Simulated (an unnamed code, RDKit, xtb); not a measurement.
Species: C$_{6}$H$_{12}$S (charge 0, singlet). SMILES: S1CCCCCC1

Atoms: C1, C2, C3, C4, S5, C6, C7, H8, H9, H10, H11, H12, H13, H14, H15, H16, H17, H18, H19. Bonds: C1-C2, C1-C7, C1-H8, C1-H9, C2-C3, C2-H10, C2-H11, C3-C4, C3-H12, C3-H13, C4-S5, C4-H14, C4-H15, S5-C6, C6-C7, C6-H16, C6-H17, C7-H18, C7-H19.

Optimised bond lengths (Å) and angles (degrees) at several levels: GFN-FF with xtb; MMFF94 with RDKit; GFN1-xTB with xtb; GFN2-xTB with xtb; B3LYP-D3(BJ)/def2-TZVP with the unnamed code.

```csv
coordinate,GFN-FF,MMFF94,GFN1-xTB,GFN2-xTB,B3LYP-D3(BJ)/def2-TZVP
C1-C2,1.540,1.527,1.538,1.534,1.537
C1-C7,1.533,1.529,1.533,1.530,1.532
C1-H8,1.098,1.097,1.095,1.091,1.092
C1-H9,1.100,1.098,1.095,1.092,1.093
C2-C3,1.534,1.531,1.535,1.530,1.533
C2-H10,1.096,1.096,1.095,1.092,1.096
C3-C4,1.523,1.525,1.528,1.521,1.524
C3-H13,1.097,1.098,1.095,1.092,1.094
C2-C1-C7,114.7,115.2,114.5,114.8,116.4
C2-C1-H8,108.4,110.2,109.2,108.9,108.4
C2-C1-H9,110.3,108.5,109.1,109.5,109.2
C7-C1-H8,109.3,109.9,108.8,108.7,108.9
C7-C1-H9,109.1,107.2,107.7,107.4,107.4
```
